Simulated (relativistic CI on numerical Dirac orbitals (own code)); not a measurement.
# Electric-dipole transitions in Mt⁶⁷⁺

Calculated at this level of theory: Dirac-Coulomb-Breit CI, orbitals from a KLI potential per configuration, QED by a radiative potential, unscaled Slater integrals (own radial code, finite nucleus).

Configuration list (outside the closed core [Ar] 3d10): 4s2 4p6 4d6, 4s2 4p6 4d5 4f, 4s2 4p5 4d7, 4s2 4p5 4d6 4f, 4s 4p6 4d7, 4s 4p6 4d6 4f, 4s2 4p6 4d5 5s, 4s2 4p6 4d4 4f 5s, 4s2 4p6 4d5 5d, 4s2 4p6 4d5 6s, 4s 4p6 4d6 5s, 4p6 4d8, 4p5 4d9, 4p5 4d8 4f, 4s2 4p6 4d4 5s2, 4s2 4p6 4d3 4f 5s2, 4s2 4p5 4d4 4f 5s2, 4s 4p6 4d4 4f 5s2. Double excitations out of closed p, d and f shells are left out; levels of such configurations are missing from the list, as are those of other unlisted configurations, and high levels can miss mixing partners.

| λ vac (Å) | Lower | Upper | A (s⁻¹) | E lower (Ry) | E upper (Ry) |
| --- | --- | --- | --- | --- | --- |
| 22.183 | 4s2 4p6 4d6 3F_4 [1] | 4s2 4p6 4d5 4f 3D°_3 [136] | 8.12e+12 | 0.0000 | 41.0798 |
| 22.292 | 4s2 4p6 4d6 5D_4 [5] | 4s2 4p6 4d5 4f 3F°_4 [312] | 3.12e+12 | 9.5633 | 50.4414 |
| 22.325 | 4s2 4p6 4d6 3F_4 [1] | 4s2 4p6 4d5 4f 3F°_4 [132] | 4.82e+12 | 0.0000 | 40.8176 |
| 22.347 | 4s2 4p6 4d6 5D_4 [5] | 4s2 4p6 4d5 4f 5D°_3 [310] | 7.25e+12 | 9.5633 | 50.3422 |
| 22.418 | 4s2 4p6 4d6 3F_4 [1] | 4s2 4p6 4d5 4f 3F°_4 [127] | 7.77e+12 | 0.0000 | 40.6481 |
| 22.423 | 4s2 4p6 4d6 3P_2 [2] | 4s2 4p6 4d5 4f 3D°_3 [136] | 4.90e+12 | 0.4399 | 41.0798 |
| 22.524 | 4s2 4p6 4d6 3G_5 [7] | 4s2 4p6 4d5 4f 3F°_4 [312] | 4.14e+12 | 9.9839 | 50.4414 |
| 22.537 | 4s2 4p6 4d6 3P_2 [2] | 4s2 4p6 4d5 4f 3F°_2 [133] | 4.44e+12 | 0.4399 | 40.8741 |
| 22.588 | 4s2 4p6 4d6 3G_5 [7] | 4s2 4p6 4d5 4f 3H°_5 [308] | 2.71e+12 | 9.9839 | 50.3262 |
| 22.634 | 4s2 4p6 4d6 3P_2 [2] | 4s2 4p6 4d5 4f 3P°_2 [129] | 5.81e+12 | 0.4399 | 40.7003 |
| 22.649 | 4s2 4p6 4d6 3F_3 [14] | 4s2 4p6 4d5 4f 3G°_4 [354] | 6.62e+12 | 11.3130 | 51.5465 |
| 22.680 | 4s2 4p6 4d6 3P_2 [2] | 4s2 4p6 4d5 4f 3D°_3 [126] | 5.35e+12 | 0.4399 | 40.6193 |
| 22.687 | 4s2 4p6 4d6 3H_6 [8] | 4s2 4p6 4d5 4f 3H°_6 [299] | 4.57e+12 | 9.9852 | 50.1526 |
| 22.694 | 4s2 4p6 4d6 5D_3 [4] | 4s2 4p6 4d5 4f 3D°_3 [282] | 5.14e+12 | 9.5599 | 49.7147 |
| 22.794 | 4s2 4p6 4d6 3F_4 [1] | 4s2 4p6 4d5 4f 3G°_5 [112] | 7.33e+12 | 0.0000 | 39.9776 |
| 22.806 | 4s2 4p6 4d6 1G_4 [13] | 4s2 4p6 4d5 4f 1H°_5 [346] | 6.93e+12 | 11.2594 | 51.2176 |
| 22.886 | 4s2 4p6 4d6 5D_4 [5] | 4s2 4p6 4d5 4f 5F°_5 [267] | 4.95e+12 | 9.5633 | 49.3811 |
| 22.906 | 4s2 4p6 4d6 3H_6 [8] | 4s2 4p6 4d5 4f 3I°_7 [286] | 8.84e+12 | 9.9852 | 49.7673 |
| 22.980 | 4s2 4p6 4d6 3D_3 [10] | 4s2 4p6 4d5 4f 3G°_4 [298] | 4.34e+12 | 10.4861 | 50.1413 |
| 23.106 | 4s2 4p6 4d6 3G_5 [7] | 4s2 4p6 4d5 4f 3H°_6 [268] | 4.72e+12 | 9.9839 | 49.4225 |

Terms are leading LS components. Brackets give the number of a level in order of energy, since labels repeat. The list gives strong lines, with weight on those to low levels, without lines whose two gauges differ by over a factor of 2.5, among the lowest 400 of 8057 levels, so that lines to higher ones, which can be the strongest, are missing. Levels whose partners in the same complex of configurations lie outside the list can be far off, and so can their lines. Rates are taken at the computed energies, electric ones in the length gauge.

At this charge energies of transitions that change n are usually good to better than 1 %, and those within a shell (Δn = 0) to a few per cent.

LS names give the leading component of a level, which can be under half, so a name can repeat, a term be missing and a line seem to break the LS rules.

The calculation behind this took 12 s (wall time) on one thread of Arm Neoverse V1. The host was shared with other jobs, which can slow a run.
